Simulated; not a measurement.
Reactions of C$_{2}$H$_{2}$ClGa (`C#[C][GaH][Cl]`).

Computed with an electronic-structure code on PBE0-D4/def2-TZVP structures; ΔE is electronic, products minus reactants. CCSD(T)/CBS is the MP2 limit (def2-TZVPP, def2-QZVPP) plus CCSD(T) − MP2 in def2-TZVPP, frozen cores. This one scheme is used for every species. Elements past krypton have def2 core potentials. For Ga, Sn outer-core shells are correlated without core-valence functions, which leaves a few kJ/mol of doubt a bond. Scalar relativity is left out up to krypton. Each species was taken in one conformer, which may not be the lowest.

(1) Order these by ΔE at CCSD(T)/CBS, lowest first. (An estimate is asked.)
A. `C#[C][GaH][Cl]` + `[NH2][SnH2][OH]` → `C#C[O][SnH2][NH2]` + `[Cl][GaH2]`
B. `C#[C][GaH][Cl]` + `N#[C][SnH2][F]` → `N#[C][GaH][Cl]` + `C#[C][SnH2][F]`
C. `C#[C][GaH][Cl]` + H₂O → `C#CO` + `[Cl][GaH2]`
D. `C#[C][GaH][Cl]` + CH₄ → `[CH3][GaH][Cl]` + `C#C`
E. `C#[C][GaH][Cl]` + `CCNC` → `CC[N](C)[GaH][Cl]` + `C#C`

Largest T1 diagnostic: 0.014, for `N#[C][SnH2][F]`.

## Answers

(1) E (-17.4 kJ/mol), B (+1.4 kJ/mol), D (+45.6 kJ/mol), A (+101.4 kJ/mol), C (+146.6 kJ/mol).

Wall times of runs on species here: PBE0-D4/def2-TZVP vibrational analysis (12 runs), 0.8 s to 3.2 min each. They ran on 2 to 4 threads of various AMD EPYC and Arm Neoverse processors (where recorded). Some shared hosts; development build.
